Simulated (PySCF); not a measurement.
## Predicted spectroscopic data

PySCF 2.14 calculation with shieldings: GIAO PBE0/pcSseg-1 and coordinates at the GFN2-xTB level; isolated molecule, no relativistic terms, one conformer, one averaged value for each set of equivalent atoms.

Chemical shifts δ = σref − σ; 1H and 13C against TMS, all at this level. Where no couplings were computed, multiplicities follow the n + 1 count of equivalent neighbours, and m marks all less simple cases (inequivalent or close neighbours, rings, F or P nearby). Shifts are as computed. Against solution values, carbons near 30 ppm lie about +3 ppm off and those near 130 ppm about +5 ppm. Of 1309 compounds with measured shifts, 239 miss one by over three times the rms of a fit or turn the order of signals round; such compounds aren't used in these exercises. OH and NH positions are gas-phase values without hydrogen bonding to other molecules.

**1.** SMILES O=CO[Si](O)(O)C[SiH3], C2H8O4Si2. 1H NMR (400 MHz, computed): δ 8.09 (s, 1H), 4.02 (t, 3H), 2.93 (br s, 2H), 0.04 (q, 2H). 13C{1H} NMR (computed): δ 167.5, -8.0.

**2.** SMILES C(#C)C1=CC1, C5H4. 1H NMR (400 MHz, computed): δ 7.27 (t, 1H), 3.87 (s, 1H), 1.42 (m, 2H). 13C{1H} NMR (computed): δ 123.4, 111.9, 106.7, 77.7, 13.2.

**3.** `O=C(C(=C)[SiH2]N)CCN`, C5H12N2OSi. 1H NMR (400 MHz, computed): δ 6.89 (m, 1H), 6.83 (m, 1H), 4.91 (s, 2H), 3.32 (t, 2H), 2.91 (t, 2H), 0.53 (br s, 2H), 0.34 (br s, 2H). 13C{1H} NMR (computed): δ 211.8, 159.0, 145.0, 43.9, 43.1.

Timing: 3 timed runs behind this (PBE0/pcSseg-1 NMR shielding; inputs of 9 to 21 atoms) needed 4.1 to 81 s of wall time each, on one thread of AMD EPYC 9R14 or Arm Neoverse N1. The hosts were shared with other jobs.
